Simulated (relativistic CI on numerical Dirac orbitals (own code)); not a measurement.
Calculated at this level of theory: Dirac-Coulomb-Breit CI, KLI orbitals optimised for each configuration, a model potential for QED, unscaled Slater integrals (own radial code, finite nucleus).

Configurations in the expansion (outside the closed core [Kr]): 4d10.4f14.5s, 4d10.4f14.5p, 4d10.4f13.5s2, 4d10.4f14.5d, 4d10.4f13.5s.5p, 4d10.4f14.5f, 4d10.4f14.5g, 4d10.4f13.5s.5d, 4d10.4f14.6s, 4d10.4f14.6p, 4d9.4f14.5s2, 4d10.4f13.5s.5f, 4d10.4f13.5s.6s, 4d10.4f14.6d, 4d10.4f13.5s.6p, 4d9.4f14.5s.5p, 4d10.4f14.6f, 4d10.4f14.7s, 4d10.4f13.5s.5g, 4d10.4f13.5s.6d. Double excitations out of closed p, d and f shells are left out; levels of such configurations are missing from the list, as are those of other unlisted configurations, and high levels can miss mixing partners.

At this charge transitions that keep the count of f electrons are usually good to a few per cent. Levels that differ in their count of f electrons can be misplaced by several ten thousand cm⁻¹, since the correlation energy of f electrons is missing or only estimated; rates across such gaps can be off by orders of magnitude.

Outline of the computed level scheme of Rn XXVI. Lowest level of each configuration: 4d10.4f14.5s 2S_1/2 at 0.000 eV; 4d10.4f14.5p 2P°_1/2 at 55.731 eV; 4d10.4f13.5s2 2F°_7/2 at 80.346 eV; 4d10.4f13.5s.5p 4D_7/2 at 128.684 eV; 4d10.4f14.5d 2D_3/2 at 188.730 eV; 4d10.4f13.5s.5d 4P°_5/2 at 265.262 eV.

Some strong electric-dipole decays among the lowest 45 levels: 4d10.4f13.5s.5d 4H°_11/2 → 4d10.4f13.5s.5p 4G_9/2 (4.6e+11 s⁻¹); 4d10.4f13.5s.5d 2P°_3/2 → 4d10.4f13.5s.5p 2D_5/2 (4.2e+11 s⁻¹); 4d10.4f13.5s.5d 2H°_9/2 → 4d10.4f13.5s.5p 2G_7/2 (4.1e+11 s⁻¹); 4d10.4f14.5d 2D_3/2 → 4d10.4f14.5p 2P°_1/2 (3.9e+11 s⁻¹); 4d10.4f13.5s.5d 4H°_7/2 → 4d10.4f13.5s.5p 4G_5/2 (3.8e+11 s⁻¹); 4d10.4f13.5s.5p 2F_5/2 → 4d10.4f13.5s2 2F°_5/2 (3.5e+11 s⁻¹); 4d10.4f13.5s.5p 2F_7/2 → 4d10.4f13.5s2 2F°_7/2 (3.5e+11 s⁻¹); 4d10.4f13.5s.5d 4F°_5/2 → 4d10.4f13.5s.5p 2D_5/2 (3.4e+11 s⁻¹).

LS names give the leading component of a level, which can be under half, so a name can repeat, a term be missing and a line seem to break the LS rules.

Timing: the run behind this took 1.6 s on one thread of Intel Xeon 6975P-C (Granite Rapids). The host was shared with other jobs.
